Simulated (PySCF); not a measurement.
Computed magnetic data of one metal complex (SC-NEVPT2 in the d shell, PySCF, with spin-orbit coupling):

```
T / K  χT / cm³ K mol⁻¹  μeff / μB
    2             4.386       5.92
    5             4.386       5.92
   10             4.386       5.92
   20             4.386       5.92
   30             4.386       5.92
   50             4.386       5.92
   75             4.386       5.92
  100             4.386       5.92
  150             4.386       5.92
  200             4.386       5.92
  250             4.386       5.92
  300             4.386       5.92
```

Powder magnetisation at 2 K: 1.84 μB at 0.5 T, 3.13 μB at 1 T, 4.30 μB at 2 T, 4.70 μB at 3 T, 4.93 μB at 5 T, 4.99 μB at 7 T.

Task: Which of these complexes, all computed at model or optimised geometries, gave the data?
A. Fe(NH2)3 (d5, trigonal planar)
B. [Mn(CN)4]2- (d5, tetrahedral)
C. Mn(NH2)2 (d5, linear)
D. [Mn(H2O)6]2+ (d5, octahedral)

Result: B. [Mn(CN)4]2- (d5, tetrahedral) has NEVPT2: 2S+1 = 6, 5.92 μB at 300 K, 5.92 μB at 10 K, 4.99 μB at 7 T. The others: Mn(NH2)2 (d5, linear) has NEVPT2: 2S+1 = 6, 5.92 μB at 300 K, 5.92 μB at 10 K, 4.99 μB at 7 T; Fe(NH2)3 (d5, trigonal planar) has NEVPT2: 2S+1 = 6, 5.92 μB at 300 K, 5.92 μB at 10 K, 4.98 μB at 7 T; [Mn(H2O)6]2+ (d5, octahedral) has NEVPT2: 2S+1 = 6, 5.92 μB at 300 K, 5.92 μB at 10 K, 4.99 μB at 7 T.

Timing: 4 timed runs behind this (inputs of 7 to 19 atoms) needed 7.8 to 23 s of wall time each, on one thread of Arm Neoverse V1 or Arm Neoverse V2. The hosts were shared with other jobs.
